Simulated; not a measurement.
Reactions of B2FH3Si (`FB1B[SiH2]1`).

Calculated with an electronic-structure code (gas phase, PBE0-D4/def2-TZVP geometries, no zero-point term in ΔE). CCSD(T)/CBS adds triple-zeta CCSD(T) − MP2 to the extrapolated MP2 energy (def2 sets, frozen cores). This one scheme is used for every species. Double bonds are as drawn, so ΔE can hold a change between cis and trans. Functionals use def2-TZVPP. For Ga, Ge outer-core shells are correlated without core-valence functions, which leaves a few kJ/mol of doubt a bond. Scalar relativity is left out up to krypton. One conformer a species, not always the lowest.

```json
{"reaction": "`FB1B[SiH2]1` + `CBN[SiH3]` → `CB1B[SiH2]1` + `FBN[SiH3]`", "ωB97M-V (eV)": "-0.20", "r2SCAN-D4 (eV)": "-0.21", "B2PLYP (eV)": "-0.22"}
{"reaction": "`FB1B[SiH2]1` + `[SiH3][SiH]1CS1` → `[SiH3]B1B[SiH2]1` + `F[SiH]1CS1`", "ωB97M-V (eV)": "-0.18", "r2SCAN-D4 (eV)": "-0.12", "B2PLYP (eV)": "-0.16"}
{"reaction": "`FB1B[SiH2]1` + `C#[C][Al]([NH2])[NH2]` → `NB1B[SiH2]1` + `C#[C][Al]([NH2])[F]`", "ωB97M-V (eV)": "-0.80", "r2SCAN-D4 (eV)": "-0.80", "B2PLYP (eV)": "-0.84"}
{"reaction": "`FB1B[SiH2]1` + `N[SiH](F)F` → `NB1[SiH2]B1F` + `F[SiH2]F`", "ωB97M-V (eV)": "0.44", "r2SCAN-D4 (eV)": "0.43", "B2PLYP (eV)": "0.42"}
{"reaction": "`FB1B[SiH2]1` + `O/[C]([GaH2])=N/[SiH3]` → `[GaH2][B]1B[SiH2]1` + `O/C(F)=N/[SiH3]`", "ωB97M-V (eV)": "1.34", "r2SCAN-D4 (eV)": "1.30", "B2PLYP (eV)": "1.35"}
{"reaction": "`FB1B[SiH2]1` + `[GeH3][SiH]1CO1` → `B1B[SiH2]1` + `F[Si]1([GeH3])CO1`", "ωB97M-V (eV)": "-0.17", "r2SCAN-D4 (eV)": "-0.12", "B2PLYP (eV)": "-0.13"}
```

Give the CCSD(T)/CBS values in the same order. (Estimate.)

The calculation gave: -0.23, -0.26, -0.82, 0.47, 1.34, -0.24 eV.

Largest T1 diagnostic: 0.016, for `FB1B[SiH2]1`.

Wall times of runs on species here (5 to 12 atoms): PBE0-D4/def2-TZVPP single point (19 runs), 0.6 to 7 s each; B97M-V/def2-TZVPP single point (16 runs), 1.9 to 25 s each; PBE0-D4/def2-TZVP relaxation (19 runs), 2.6 s to 2.5 min each; PBE0-D4/def2-TZVP vibrational analysis (16 runs), 4.1 s to 4.7 min each. They ran on 2 to 4 threads of various AMD EPYC, Arm Neoverse and Intel Xeon processors. The hosts were shared with other jobs. The program was a development build.
